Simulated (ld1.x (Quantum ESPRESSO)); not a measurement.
## Kr (Z = 36): ultrasoft pseudisation with PBEsol, scalar-relativistic reference atom.

Input for ld1.x (Quantum ESPRESSO) 7.5:

```
&input
   title='Kr', zed=36., rel=1, dft='PBESOL', iswitch=3,
   config='[Kr] 4d-2',
   nld=3, rlderiv=1.90, eminld=-4.0, emaxld=5.0, deld=0.02
 /
 &inputp
   pseudotype=3, tm=.true., lloc=-2, rcloc=1.45,
   nlcc=.true., rcore=0.95,
   which_augfun='PSQ', rmatch_augfun=0.95,
   file_pseudopw='Kr.UPF', file_wfcaegen='ae.wfc', file_wfcncgen='nc.wfc', file_beta='beta', file_chi='chi', file_wfcusgen='us.wfc'
 /
5
4S  1  0   2.00   0.00  1.15  1.50  0.0
4S  1  0   0.00  -0.90  1.15  1.50  0.0
4P  2  1   6.00   0.00  1.30  1.75  0.0
4P  2  1   0.00   2.40  1.30  1.75  0.0
4D  3  2  -2.00   0.30  1.20  1.55  0.0
 &test
   configts(1)='4s2 4p6'
 /
```

Command:

```bash
ld1.x < Kr.in > Kr.out
```

The program printed (shortened: banner, matrices, multipoles, cross overlaps and the repeated all-electron block are left out):

```
[... start of the log left out ...]
     s(3P/3P) =  1.000000  <r> =   0.5409  <r2> =    0.3424  r(max) =   0.4625
     s(4S/4S) =  1.000000  <r> =   1.5715  <r2> =    2.8333  r(max) =   1.3384
     s(4P/4P) =  1.000000  <r> =   1.9433  <r2> =    4.4486  r(max) =   1.5550
     s(3D/3D) =  1.000000  <r> =   0.5560  <r2> =    0.3812  r(max) =   0.4133

     ------------------------ End of All-electron run ------------------------

     --------------------- Generating US pseudopotential ---------------------

      Generating local potential from pseudized AE potential:
      Matching radius rcloc =   1.4500
      Enforcing V''(0)=0 (lloc=-2)

      Local pseudo, rcloc= 1.443 Estimated cut-off energy=    14.94 Ry

      Computing core charge for nlcc:

       r > 0.96 : true rho core
       r < 0.96 : rho core = a sin(br)/r    a=  13.92  b=   2.81

      Integrated core pseudo-charge :   6.17
      Wfc-us  4S rcutus= 1.517  Estimated cut-off energy=    20.25 Ry
      Wfc-us  4S rcutus= 1.517  Estimated cut-off energy=    21.72 Ry
      Wfc-us  4P rcutus= 1.762  Estimated cut-off energy=    24.69 Ry
      Wfc-us  4P rcutus= 1.762  Estimated cut-off energy=    35.22 Ry
      Wfc-us  4D rcutus= 1.555  Estimated cut-off energy=    43.28 Ry

     Q pseudized with Bessel functions
     Expected ecutrho=     402.8740 due to l1=  2   l2=  2

 %%%%%%%%%%%%%%%%%%%%%%%%%%%%%%%%%%%%%%%%%%%%%%%%%%%%%%%%%%%%%%%%%%%%%%%%%%%%%%
     Error in routine chargeps (1):
     negative rho
 %%%%%%%%%%%%%%%%%%%%%%%%%%%%%%%%%%%%%%%%%%%%%%%%%%%%%%%%%%%%%%%%%%%%%%%%%%%%%%

     stopping ...
```

The run stopped because the spherical valence density built from the smooth waves and the augmentation charge turned negative at some radius.

The run took about 0.13 s on one core of a shared server CPU.
